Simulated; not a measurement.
Reactions of CH10BNSi2 (`BN([SiH3])[SiH2]C`).

Calculated with an electronic-structure code (gas phase, PBE0-D4/def2-TZVP geometries, no zero-point term in ΔE). CCSD(T)/CBS is the MP2 limit (def2-TZVPP, def2-QZVPP) plus CCSD(T) − MP2 in def2-TZVPP, frozen cores. This one scheme is used for every species. For Ge, Mg outer-core shells are correlated without core-valence functions, which leaves a few kJ/mol of doubt a bond. Scalar relativity is left out up to krypton. One conformer a species, not always the lowest.

(1) Order these by ΔE at CCSD(T)/CBS, lowest first. (An estimate is asked.)
A. `BN([SiH3])[SiH2]C` → `BN[SiH2]C` + `[SiH2]`
B. `BN([SiH3])[SiH2]C` → `CN([SiH3])B[SiH3]`
C. `BN([SiH3])[SiH2]C` + HCl → `BN([SiH3])[SiH2]Cl` + CH₄
D. `BN([SiH3])[SiH2]C` + `[CH3][GeH3]` → `C[SiH2][GeH2][CH3]` + `BN[SiH3]`
E. `BN([SiH3])[SiH2]C` → `BN(C)[SiH2][SiH3]`
F. `BN([SiH3])[SiH2]C` + `O[SiH2]F` → `C[SiH2]O[SiH2]F` + `BN[SiH3]`
G. `BN([SiH3])[SiH2]C` → `NB([SiH3])C[SiH3]`
H. `BN([SiH3])[SiH2]C` + `[OH][Mg][OH]` → `[OH][Mg][O][SiH3]` + `BN[SiH2]C`

Largest T1 diagnostic: 0.014, for `[SiH2]`.

Results:

(1) C (-1.10 eV), H (-0.84 eV), F (-0.66 eV), D (+0.36 eV), G (+0.98 eV), E (+1.26 eV), B (+1.49 eV), A (+2.89 eV).

Wall-clock times of runs on species here: PBE0-D4/def2-TZVP vibrational analysis (13 runs), 0.9 s to 4.7 min each. They ran on 2 to 4 threads of various AMD EPYC and Arm Neoverse processors (where recorded), plus one NVIDIA H100 GPU for one of the runs. Some shared hosts and GPUs; development build.
